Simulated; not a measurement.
Q: Coulomb parameter of the 4d shell of the rhodium ion Rh2+ in the model configuration [Kr] 4d5 5p2, as a second difference U = [E(n + 0.5) + E(n - 0.5) - 2 E(n)] / (0.5)^2 with all orbitals relaxed. "Bare": the charge of the atom changes with n. "Screened": the 5p shell takes up the change at fixed total charge, which measures U(4d,4d) + U(5p,5p) - 2 U(4d,5p). Calculated with a radial shooting solver on a logarithmic mesh with Libxc functionals: scalar-relativistic Kohn-Sham, PBE, spin-unpolarised, spherical densities, point nucleus. Estimate both.

A: U(bare) = 13.644 eV, U(screened by 5p) = 3.159 eV, against the Slater integral F0(4d,4d) = 18.399 eV with frozen orbitals.

Timing: 5 timed runs behind this took 0.15 to 0.16 s of wall time each (median 0.15 s), on one thread (processor not recorded).
